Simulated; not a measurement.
All-electron atom: Kr XIX in [Ar]. Calculated with a radial shooting solver on a logarithmic mesh with Libxc functionals: Dirac Kohn-Sham, PBEsol, spin-unpolarised, spherical densities, point nucleus.

Unscreened Slater integrals over Kohn-Sham orbitals (eV). Large and small components are both included.

\begin{tabular}{lr}
integral & value \\ \hline
F0(3p3/2,3p3/2) & 52.395 \\
F2(3p3/2,3p3/2) & 26.486 \\
F0(3p3/2,3p1/2) & 52.772 \\
G2(3p3/2,3p1/2) & 26.600 \\
F0(3p3/2,3s1/2) & 51.997 \\
G1(3p3/2,3s1/2) & 34.106 \\
F0(3p3/2,2p3/2) & 69.732 \\
F2(3p3/2,2p3/2) & 16.734 \\
G0(3p3/2,2p3/2) & 6.6614 \\
G2(3p3/2,2p3/2) & 7.2103 \\
F0(3p1/2,3p1/2) & 53.161 \\
F0(3p1/2,3s1/2) & 52.356 \\
G1(3p1/2,3s1/2) & 34.110 \\
F0(3p1/2,2p3/2) & 70.615 \\
G2(3p1/2,2p3/2) & 7.1803 \\
F0(3s1/2,3s1/2) & 51.706 \\
F0(3s1/2,2p3/2) & 67.964 \\
G1(3s1/2,2p3/2) & 6.5817 \\
F0(2p3/2,2p3/2) & 154.83 \\
F2(2p3/2,2p3/2) & 73.503 \\
\end{tabular}

Time and hardware: the calculation behind this needed 0.07 s of wall time on one thread (processor not recorded).
